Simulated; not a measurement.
One change: `C=CB1C[SiH2]1` becomes `IB1C[SiH2]1`.

PBE0-D4/def2-TZVP geometries, multiplicity 1. Each molecule was computed in one conformer, which needn't be the lowest.

Elements past krypton have def2 core potentials.

| property | `C=CB1C[SiH2]1` |
| --- | --- |
| HOMO–LUMO gap (PBE/def2-TZVPP) / eV | 2.67 |
| HOMO energy (PBE/def2-TZVPP) / eV | -5.52 |
| HOMO energy (ωB97M-V/def2-TZVPP) / eV | -8.61 |
| HOMO energy (PBE0/def2-TZVPP) / eV | -6.54 |
| LUMO energy (B3LYP/def2-TZVPP) / eV | -2.09 |
| LUMO energy (PBE0/def2-TZVPP) / eV | -1.93 |

Q: Give the same properties after the change, and the shifts. (Estimate.)

A: Computed: 
```
                             property  `IB1C[SiH2]1`  shift
  HOMO–LUMO gap (PBE/def2-TZVPP) / eV           2.83   0.16
    HOMO energy (PBE/def2-TZVPP) / eV          -5.68  -0.16
HOMO energy (ωB97M-V/def2-TZVPP) / eV          -8.75  -0.14
   HOMO energy (PBE0/def2-TZVPP) / eV          -6.72  -0.18
  LUMO energy (B3LYP/def2-TZVPP) / eV          -2.13  -0.04
   LUMO energy (PBE0/def2-TZVPP) / eV          -2.01  -0.08
```

With PBE0 the HOMO falls by 0.18 eV and the LUMO falls by 0.08 eV, so the gap widens by about 0.10 eV. PBE moves the HOMO by -0.16 eV and ωB97M-V by -0.14 eV.

B3LYP here is the variant with VWN-RPA as its local correlation; programs differ in this.

Spin–orbit coupling is left out; it splits and shifts lone-pair levels of the heavy atoms by tenths of an eV.

Positive LUMOs are unbound, so they and the gaps depend on the basis.

Wall-clock times of runs on species here (8 to 12 atoms): PBE0-D4/def2-TZVPP single point (2 runs), 2.9 to 6 s each on 2 to 4 threads; B97M-V/def2-TZVPP single point, 15 s on 2 threads; PBE0-D4/def2-TZVP relaxation (2 runs), 40 to 48 s each on 2 to 4 threads; PBE0-D4/def2-TZVP vibrational analysis, 2.9 min on 2 threads. They ran on Arm Neoverse V1 or Arm Neoverse V2. The hosts were shared with other jobs. The program was a development build.
